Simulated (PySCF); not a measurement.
PySCF input for C2H10N2Si2, SMILES N(C)[Si@@H]1NC[SiH2]1, PBE/def2-TZVP. Geometry: B3LYP-D3(BJ)/def2-SVP. The structure was generated by enumeration; whether it is a known compound was not checked. The values are those of a single conformer.

```python
import numpy as np
from pyscf import gto, scf, dft, lo
from pyscf.data import radii
from pyscf.prop.polarizability import rks as pol

mol = gto.M(
    atom='''
    C     3.16174699   -0.20683872   -0.26335452
    N     1.76851511   -0.59979230   -0.33356732
    Si    0.41241370    0.19867587    0.37724784
    N    -0.82311829   -0.89159577    0.94765895
    C    -2.14849778   -0.51150994    0.42983412
    Si   -1.54312358    0.90941983   -0.73636146
    H     3.29491516    0.54325050    0.53191761
    H     3.53951794    0.24364808   -1.20162319
    H     3.81946276   -1.06102716   -0.01802120
    H     1.57969640   -1.33082102   -1.01362746
    H     1.05633606    1.13800122    1.35111639
    H    -0.76535704   -1.64382601    1.62971227
    H    -2.65714266   -1.33827339   -0.10067585
    H    -2.84081204   -0.14524580    1.21182711
    H    -2.17657478    2.23763641   -0.47308980
    H    -1.71737639    0.59312609   -2.18746447
    ''',
    basis='def2-TZVP',
    charge=0,
    spin=0,
    max_memory=1600,
    verbose=4,
)
mf = dft.RKS(mol, xc='pbe').density_fit(auxbasis='def2-universal-jkfit')
mf.grids.level = 3
mf.conv_tol = 1e-10
mf.max_cycle = 100
mf.kernel()
mf.analyze()

# [left out here: the lines that compute and print the populations, bond orders and multipoles]
```

Program output:

```
PySCF version 2.14.0

[INPUT] verbose = 4
[INPUT] num. atoms = 16
[INPUT] num. electrons = 64
[INPUT] charge = 0
[INPUT] spin (= nelec alpha-beta = 2S) = 0
[INPUT] symmetry False subgroup None
[INPUT] Mole.unit = angstrom
[INPUT] Symbol           X                Y                Z      unit          X                Y                Z       unit  Magmom
[INPUT]  1 C      3.161746990000  -0.206838720000  -0.263354520000 AA    5.974835886268  -0.390868532756  -0.497667916466 Bohr   0.0
[INPUT]  2 N      1.768515110000  -0.599792300000  -0.333567320000 AA    3.342009205055  -1.133443178623  -0.630350878905 Bohr   0.0
[INPUT]  3 Si     0.412413700000   0.198675870000   0.377247840000 AA    0.779348943019   0.375442981860   0.712895098684 Bohr   0.0
[INPUT]  4 N     -0.823118290000  -0.891595770000   0.947658950000 AA   -1.555468136220  -1.684871819121   1.790815874993 Bohr   0.0
[INPUT]  5 C     -2.148497780000  -0.511509940000   0.429834120000 AA   -4.060072383436  -0.966613696593   0.812268765793 Bohr   0.0
[INPUT]  6 Si    -1.543123580000   0.909419830000  -0.736361460000 AA   -2.916080942558   1.718554410949  -1.391521488085 Bohr   0.0
[INPUT]  7 H      3.294915160000   0.543250500000   0.531917610000 AA    6.226487256077   1.026594662033   1.005178603733 Bohr   0.0
[INPUT]  8 H      3.539517940000   0.243648080000  -1.201623190000 AA    6.688719519585   0.460428141976  -2.270738734026 Bohr   0.0
[INPUT]  9 H      3.819462760000  -1.061027160000  -0.018021200000 AA    7.217738559375  -2.005050743125  -0.034055132436 Bohr   0.0
[INPUT] 10 H      1.579696400000  -1.330821020000  -1.013627460000 AA    2.985193555961  -2.514887248614  -1.915478291739 Bohr   0.0
[INPUT] 11 H      1.056336060000   1.138001220000   1.351116390000 AA    1.996185848902   2.150510635221   2.553239939511 Bohr   0.0
[INPUT] 12 H     -0.765357040000  -1.643826010000   1.629712270000 AA   -1.446315193108  -3.106380955337   3.079709852143 Bohr   0.0
[INPUT] 13 H     -2.657142660000  -1.338273390000  -0.100675850000 AA   -5.021271901298  -2.528970186893  -0.190249783858 Bohr   0.0
[INPUT] 14 H     -2.840812040000  -0.145245800000   1.211827110000 AA   -5.368356726967  -0.274474782743   2.290021348223 Bohr   0.0
[INPUT] 15 H     -2.176574780000   2.237636410000  -0.473089800000 AA   -4.113130223835   4.228519981255  -0.894010154325 Bohr   0.0
[INPUT] 16 H     -1.717376390000   0.593126090000  -2.187464470000 AA   -3.245371029894   1.120845867434  -4.133708755517 Bohr   0.0

nuclear repulsion = 370.718854098778
number of shells = 110
number of NR pGTOs = 390
number of NR cGTOs = 258
basis = def2-TZVP
ecp = {}


[settings echo left out]
init E= -770.512182639129
  HOMO = -0.264639862240448  LUMO = -0.064754620802053  gap/eV = 5.43915
cycle= 1 E= -770.172777662051  delta_E= 0.339  |g|= 0.681  |ddm|= 2.94
  HOMO = -0.0853770997232055  LUMO = 0.00648118608422516  gap/eV = 2.49959
cycle= 2 E= -769.804256690528  delta_E= 0.369  |g|= 1.39  |ddm|= 2.29
  HOMO = -0.188778309509192  LUMO = -0.0108835662636065  gap/eV = 4.84076
cycle= 3 E= -770.274656196647  delta_E= -0.47  |g|= 0.173  |ddm|= 1.86
  HOMO = -0.189470663668383  LUMO = -0.0206883506584916  gap/eV = 4.59280
cycle= 4 E= -770.281826518039  delta_E= -0.00717  |g|= 0.0758  |ddm|= 0.215
  HOMO = -0.188487459392281  LUMO = -0.0198499877098935  gap/eV = 4.58886
cycle= 5 E= -770.282994815419  delta_E= -0.00117  |g|= 0.0266  |ddm|= 0.0645
  HOMO = -0.189173031531349  LUMO = -0.018872182438731  gap/eV = 4.63412
cycle= 6 E= -770.283133416189  delta_E= -0.000139  |g|= 0.0119  |ddm|= 0.0274
  HOMO = -0.189022139349644  LUMO = -0.0190793852373329  gap/eV = 4.62438
cycle= 7 E= -770.283162764511  delta_E= -2.93e-05  |g|= 0.00254  |ddm|= 0.00994
  HOMO = -0.189117689434287  LUMO = -0.019130104927362  gap/eV = 4.62560
cycle= 8 E= -770.283164371317  delta_E= -1.61e-06  |g|= 0.000647  |ddm|= 0.00263
  HOMO = -0.189093932202973  LUMO = -0.0191258933204374  gap/eV = 4.62507
cycle= 9 E= -770.283164465581  delta_E= -9.43e-08  |g|= 0.000212  |ddm|= 0.000577
  HOMO = -0.189097746099445  LUMO = -0.0191180362151456  gap/eV = 4.62538
cycle= 10 E= -770.283164476277  delta_E= -1.07e-08  |g|= 5.41e-05  |ddm|= 0.000191
  HOMO = -0.189102510118297  LUMO = -0.0191233202930001  gap/eV = 4.62537
cycle= 11 E= -770.28316447699  delta_E= -7.13e-10  |g|= 2.77e-05  |ddm|= 8.45e-05
  HOMO = -0.1891000630489  LUMO = -0.0191217107477975  gap/eV = 4.62535
cycle= 12 E= -770.283164477193  delta_E= -2.03e-10  |g|= 1.97e-06  |ddm|= 2.95e-05
  HOMO = -0.189100182012212  LUMO = -0.0191218003405041  gap/eV = 4.62535
cycle= 13 E= -770.283164477196  delta_E= -2.73e-12  |g|= 1.64e-06  |ddm|= 3.33e-06
  HOMO = -0.189100108330794  LUMO = -0.019121665090829  gap/eV = 4.62535
Extra cycle  E= -770.28316447719  delta_E= 5.68e-12  |g|= 2.94e-06  |ddm|= 3.84e-06
converged SCF energy = -770.28316447719
**** SCF Summaries ****
Total Energy =                        -770.283164477190439
Nuclear Repulsion Energy =             370.718854098777740
[...]
pop of  3 N 3px           0.00159
pop of  3 N 3py           0.00964
pop of  3 N 3pz           0.01310
pop of  3 N 4px           0.00073
pop of  3 N 4py           0.00060
pop of  3 N 4pz           0.00054
pop of  3 N 3dxy          0.00115
pop of  3 N 3dyz          0.00247
pop of  3 N 3dz^2         0.00046
pop of  3 N 3dxz          0.00045
pop of  3 N 3dx2-y2       0.00050
pop of  3 N 4dxy          0.00024
pop of  3 N 4dyz          0.00033
pop of  3 N 4dz^2         0.00011
pop of  3 N 4dxz          0.00016
pop of  3 N 4dx2-y2       0.00020
pop of  3 N 4f-3          0.00026
pop of  3 N 4f-2          0.00023
pop of  3 N 4f-1          0.00047
pop of  3 N 4f+0          0.00023
pop of  3 N 4f+1          0.00006
pop of  3 N 4f+2          0.00045
pop of  3 N 4f+3          0.00012
pop of  4 C 1s            1.99986
pop of  4 C 2s            1.05817
pop of  4 C 3s            0.00179
pop of  4 C 4s            0.00163
pop of  4 C 5s            0.00014
pop of  4 C 2px           0.94677
pop of  4 C 2py           1.15675
pop of  4 C 2pz           1.13437
pop of  4 C 3px           0.00300
pop of  4 C 3py           0.00251
pop of  4 C 3pz           0.00257
pop of  4 C 4px           0.00051
pop of  4 C 4py           0.00029
pop of  4 C 4pz           0.00032
pop of  4 C 3dxy          0.00206
pop of  4 C 3dyz          0.00121
pop of  4 C 3dz^2         0.00120
pop of  4 C 3dxz          0.00197
pop of  4 C 3dx2-y2       0.00114
pop of  4 C 4dxy          0.00024
pop of  4 C 4dyz          0.00031
pop of  4 C 4dz^2         0.00028
pop of  4 C 4dxz          0.00025
pop of  4 C 4dx2-y2       0.00017
pop of  4 C 4f-3          0.00004
pop of  4 C 4f-2          0.00080
pop of  4 C 4f-1          0.00008
pop of  4 C 4f+0          0.00008
pop of  4 C 4f+1          0.00015
pop of  4 C 4f+2          0.00047
pop of  4 C 4f+3          0.00014
pop of  5 Si 1s           1.99998
pop of  5 Si 2s           1.99956
pop of  5 Si 3s           1.15068
pop of  5 Si 4s           0.00282
pop of  5 Si 5s           0.00030
pop of  5 Si 2px          1.99978
pop of  5 Si 2py          1.99978
pop of  5 Si 2pz          1.99978
pop of  5 Si 3px          0.92208
pop of  5 Si 3py          0.79354
pop of  5 Si 3pz          0.83382
pop of  5 Si 4px          0.00400
pop of  5 Si 4py          0.00623
pop of  5 Si 4pz          0.00640
pop of  5 Si 5px          0.00046
pop of  5 Si 5py          0.00049
pop of  5 Si 5pz          0.00045
pop of  5 Si 6px          0.00005
pop of  5 Si 6py          0.00009
pop of  5 Si 6pz          0.00008
pop of  5 Si 3dxy         0.00388
pop of  5 Si 3dyz         0.00455
pop of  5 Si 3dz^2        0.00545
pop of  5 Si 3dxz         0.00406
pop of  5 Si 3dx2-y2      0.00591
pop of  5 Si 4dxy         0.00154
pop of  5 Si 4dyz         0.00053
pop of  5 Si 4dz^2        0.00265
pop of  5 Si 4dxz         0.00060
pop of  5 Si 4dx2-y2      0.00085
pop of  5 Si 4f-3         0.00020
pop of  5 Si 4f-2         0.00025
pop of  5 Si 4f-1         0.00040
pop of  5 Si 4f+0         0.00096
pop of  5 Si 4f+1         0.00037
pop of  5 Si 4f+2         0.00020
pop of  5 Si 4f+3         0.00100
pop of  6 H 1s            0.87109
pop of  6 H 2s            0.00375
pop of  6 H 3s            0.00250
pop of  6 H 2px           0.00010
pop of  6 H 2py           0.00035
pop of  6 H 2pz           0.00036
pop of  7 H 1s            0.88908
pop of  7 H 2s            0.00369
pop of  7 H 3s            0.00256
pop of  7 H 2px           0.00018
pop of  7 H 2py           0.00016
pop of  7 H 2pz           0.00059
pop of  8 H 1s            0.88277
pop of  8 H 2s            0.00374
pop of  8 H 3s            0.00252
pop of  8 H 2px           0.00028
pop of  8 H 2py           0.00050
pop of  8 H 2pz           0.00010
pop of  9 H 1s            0.76016
pop of  9 H 2s            0.00501
pop of  9 H 3s            0.00396
pop of  9 H 2px           0.00017
pop of  9 H 2py           0.00103
pop of  9 H 2pz           0.00111
pop of  10 H 1s           1.11680
pop of  10 H 2s           0.00320
pop of  10 H 3s           0.00197
pop of  10 H 2px          0.00066
pop of  10 H 2py          0.00133
pop of  10 H 2pz          0.00188
pop of  11 H 1s           0.76825
pop of  11 H 2s           0.00493
pop of  11 H 3s           0.00409
pop of  11 H 2px          0.00027
pop of  11 H 2py          0.00090
pop of  11 H 2pz          0.00109
pop of  12 H 1s           0.88555
pop of  12 H 2s           0.00350
pop of  12 H 3s           0.00255
pop of  12 H 2px          0.00018
pop of  12 H 2py          0.00054
pop of  12 H 2pz          0.00028
pop of  13 H 1s           0.88729
pop of  13 H 2s           0.00356
pop of  13 H 3s           0.00257
pop of  13 H 2px          0.00026
pop of  13 H 2py          0.00024
pop of  13 H 2pz          0.00055
pop of  14 H 1s           1.06298
pop of  14 H 2s           0.00298
pop of  14 H 3s           0.00045
pop of  14 H 2px          0.00053
pop of  14 H 2py          0.00221
pop of  14 H 2pz          0.00012
pop of  15 H 1s           1.06483
pop of  15 H 2s           0.00277
pop of  15 H 3s           0.00041
pop of  15 H 2px          0.00007
pop of  15 H 2py          0.00017
pop of  15 H 2pz          0.00261
 [note: PySCF takes these on meta-Lowdin orbitals]
 ** Mulliken atomic charges  **
charge of    0C =     -0.23874
charge of    1N =     -0.54559
charge of    2Si =      0.67841
charge of    3N =     -0.55269
charge of    4C =     -0.31927
charge of    5Si =      0.24623
charge of    6H =      0.12185
charge of    7H =      0.10373
charge of    8H =      0.11008
charge of    9H =      0.22857
charge of   10H =     -0.12584
charge of   11H =      0.22047
charge of   12H =      0.10741
charge of   13H =      0.10553
charge of   14H =     -0.06927
charge of   15H =     -0.07087
Dipole moment(X, Y, Z, Debye):  0.77086, -1.29429,  0.02205
Mulliken charges [-0.2685 -0.3484  0.3139 -0.3562 -0.1899  0.0042  0.122   0.1166  0.1177
  0.1999 -0.056   0.1852  0.1006  0.1018 -0.0212 -0.0219] spin [0. 0. 0. 0. 0. 0. 0. 0. 0. 0. 0. 0. 0. 0. 0. 0.]
lowdin charges [-0.3692 -0.1012  0.0077 -0.0763 -0.4377  0.1885  0.1194  0.1066  0.1097
  0.1685 -0.0354  0.1477  0.1167  0.1177 -0.0316 -0.0311] spin [0. 0. 0. 0. 0. 0. 0. 0. 0. 0. 0. 0. 0. 0. 0. 0.]
meta_lowdin charges [-0.2387 -0.5456  0.6784 -0.5527 -0.3193  0.2462  0.1218  0.1037  0.1101
  0.2286 -0.1258  0.2205  0.1074  0.1055 -0.0693 -0.0709] spin [0. 0. 0. 0. 0. 0. 0. 0. 0. 0. 0. 0. 0. 0. 0. 0.]
IAO charges [-0.3095 -0.6476  0.8282 -0.6555 -0.4061  0.3401  0.1505  0.1299  0.1373
  0.2614 -0.1539  0.2521  0.1341  0.1319 -0.0959 -0.097 ] spin [0. 0. 0. 0. 0. 0. 0. 0. 0. 0. 0. 0. 0. 0. 0. 0.]
bond order C1-N2: Mayer 0.986, Wiberg (Lowdin) 1.429
bond order C1-Si3: Mayer 0.033, Wiberg (Lowdin) 0.187
bond order N2-Si3: Mayer 1.192, Wiberg (Lowdin) 1.462
bond order Si3-N4: Mayer 1.216, Wiberg (Lowdin) 1.403
bond order Si3-C5: Mayer 0.018, Wiberg (Lowdin) 0.291
bond order N4-C5: Mayer 0.999, Wiberg (Lowdin) 1.351
bond order Si3-Si6: Mayer 0.882, Wiberg (Lowdin) 1.002
bond order N4-Si6: Mayer 0.029, Wiberg (Lowdin) 0.262
bond order C5-Si6: Mayer 0.947, Wiberg (Lowdin) 1.111
bond order C1-H7: Mayer 0.965, Wiberg (Lowdin) 0.914
bond order C1-H8: Mayer 0.960, Wiberg (Lowdin) 0.929
bond order C1-H9: Mayer 0.962, Wiberg (Lowdin) 0.926
bond order N2-H10: Mayer 0.909, Wiberg (Lowdin) 0.888
bond order Si3-H11: Mayer 0.889, Wiberg (Lowdin) 0.888
bond order N4-H12: Mayer 0.903, Wiberg (Lowdin) 0.913
bond order C5-H13: Mayer 0.937, Wiberg (Lowdin) 0.890
bond order C5-H14: Mayer 0.937, Wiberg (Lowdin) 0.888
bond order Si6-H15: Mayer 0.931, Wiberg (Lowdin) 0.941
bond order Si6-H16: Mayer 0.932, Wiberg (Lowdin) 0.939
dipole / D [ 0.7709 -1.2943  0.0221] traceless quadrupole (Buckingham) / D A [[ 1.7543  0.8941 -3.5698]
 [ 0.8941 -0.5247 -0.3149]
 [-3.5698 -0.3149 -1.2296]]
ESP charges [-0.188  -0.4151  0.3222 -0.5308 -0.0507  0.0242  0.1049  0.0755  0.08
  0.2866 -0.0642  0.2958  0.0628  0.0681 -0.0354 -0.0359]
Isotropic polarizability 99.5365178893
Polarizability anisotropy 36.6642655448
```

Self-consistency was reached.

Cost: very roughly 5 core-minutes.
